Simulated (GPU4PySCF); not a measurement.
Cr(Bz)2 (C12H12Cr), SMILES [Cr].c1ccccc1.c1ccccc1 (of its parts, which are bonded in the computed structure), neutral, multiplicity 1.

Coordinates come from a r2SCAN-D4/def2-TZVP optimisation. The multiplicity is an assumed one; other spin states were not compared. The isomer is the one that the SMILES or the coordinates give; other isomers of the formula were not compared.

Calculation: r2SCAN-D4/def2-TZVP run with GPU4PySCF.

Frequencies are harmonic and unscaled.

Modes within 1.5 cm⁻¹ of each other (mostly degenerate sets) share a row, with their intensities summed.

| mode | ν (cm⁻¹) | IR (km/mol) | moving atoms (share of kinetic energy) |
|---|---|---|---|
| 1 | 52 | 0.0 | C 79 %, H 21 % |
| 2–3 | 153 | 0.6 | C 67 %, H 18 %, Cr 15 % |
| 4 | 272 | 0.0 | C 87 %, H 13 % |
| 5–6 | 342 | 0.0 | C 83 %, H 17 % |
| 7–8 | 390 | 0.0 | C 86 %, H 14 % |
| 9–10 | 455 | 0.0 | C 81 %, H 19 % |
| 11 | 466 | 179.1 | Cr 69 %, C 16 %, H 15 % |
| 12–13 | 500 | 94.9 | Cr 59 %, C 38 % |
| 14–15 | 625 | 0.0 | C 91 %, H 9 % |
| 16 | 632 | 0.0 | C 89 %, H 11 % |
| 17 | 635 | 0.0 | C 90 %, H 10 % |
| 18–19 | 637 | 0.0 | C 91 %, H 9 % |
| 20 | 803 | 0.0 | H 85 %, C 15 % |
| 21 | 807 | 47.6 | H 79 %, C 16 % |
| 22–23 | 848 | 0.0 | H 80 %, C 20 % |
| 24–25 | 856 | 0.0 | H 85 %, C 15 % |
| 26–27 | 876 | 16.6 | H 81 %, C 18 % |
| 28–29 | 914 | 0.0 | H 80 %, C 20 % |
| 30 | 918 | 0.0 | H 85 %, C 15 % |
| 31 | 927 | 0.0 | H 82 %, C 18 % |
| 32–33 | 990 | 18.3 | C 90 %, H 10 % |
| 34 | 1015 | 0.0 | C 86 %, H 14 % |
| 35–36 | 1018 | 0.0 | H 51 %, C 49 % |
| 37–38 | 1021 | 11.4 | H 50 %, C 50 % |
| 39 | 1027 | 0.0 | C 87 %, H 13 % |
| 40–41 | 1142 | 0.0 | H 81 %, C 19 % |
| 42 | 1154 | 0.0 | H 99 % |
| 43–45 | 1158 | 0.0 | H 85 %, C 15 % |
| 46–47 | 1347 | 0.0 | H 79 %, C 21 % |
| 48 | 1420 | 0.0 | C 99 % |
| 49 | 1423 | 0.0 | C 100 % |
| 50–51 | 1458 | 6.5 | C 50 %, H 50 % |
| 52–53 | 1461 | 0.0 | C 50 %, H 50 % |
| 54–55 | 1494 | 0.0 | C 81 %, H 19 % |
| 56–57 | 1537 | 0.0 | C 86 %, H 14 % |
| 58–59 | 3150 | 0.0 | H 92 % |
| 60–63 | 3157 | 0.0 | H 92 % |
| 64–67 | 3168 | 237.9 | H 91 %, C 9 % |
| 68 | 3171 | 36.4 | H 91 %, C 9 % |
| 69 | 3175 | 0.0 | H 91 %, C 9 % |
